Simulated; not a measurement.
Computed order of ionisation of mercury. At each step one electron was removed from each of the four highest sub-shells of the ion before, moves of one valence electron (up to charge 6) and the configuration listed by NIST were tried, and the lowest configuration was kept. Level of theory: scalar-relativistic Kohn-Sham, LDA (Slater exchange, Perdew-Wang correlation), spin-polarised, spherical densities, finite nucleus; Fermi nuclear charge, rms radius of each element as measured or else 0.836 A^(1/3) + 0.57 fm (a radial shooting solver on a logarithmic mesh with Libxc functionals). Open shells are filled with parallel spins first.

\begin{tabular}{lrrrrrr}
species & lowest configuration found & NIST configuration & margin to the next tried (eV) & IE (eV) & NIST IE (eV) & kind \\ \hline
Hg & [Hg] & same & 5.674 & 10.861 & 10.438 & exp. \\
Hg+ & [Xe] 4f14 5d10 6s1 & same & 4.731 & 19.554 & 18.757 & exp. \\
Hg2+ & [Xe] 4f14 5d10 & same & 5.474 & 35.659 & 34.49 & exp. \\
Hg3+ & [Xe] 4f14 5d9 & same & 7.824 & 49.519 & 48.6 & exp. \\
Hg4+ & [Xe] 4f14 5d8 & same & 10.313 & 64.275 & 61.2 & exp. \\
Hg5+ & [Xe] 4f14 5d7 & same & 12.886 & 79.789 & 76.6 & exp. \\
Hg6+ & [Xe] 4f14 5d6 & same & 15.487 & 95.938 & 93 & exp. \\
Hg7+ & [Xe] 4f14 5d5 & same & 63.285 & 117.32 & 114 & theory \\
Hg8+ & [Xe] 4f14 5d4 & same & 59.997 & 135.25 & 134 & theory \\
Hg9+ & [Xe] 4f14 5d3 & same & 61.960 & 153.70 & 153 & theory \\
Hg10+ & [Xe] 4f14 5d2 & same & 64.031 & 172.62 & 173 & theory \\
Hg11+ & [Xe] 4f14 5d1 & same & 66.229 & 191.94 & 193 & semi-emp. \\
Hg12+ & [Xe] 4f14 & same & 68.586 & 282.74 & 277 & semi-emp. \\
Hg13+ & [Kr] 4d10 4f14 5s2 5p5 & same & 52.732 & 305.67 & 307 & theory \\
\end{tabular}

Reference values: NIST Atomic Spectra Database (exp. = measured, semi-emp. = semi-empirical, theory = theoretical value adopted there). Open shells are spherical and high-spin; term and fine-structure splittings are not resolved. Spin-orbit splitting is averaged out at the scalar-relativistic level.

Cost: 15 timed runs behind this took 0.26 to 3.8 s of wall time each (median 0.28 s), on one thread (processor not recorded).
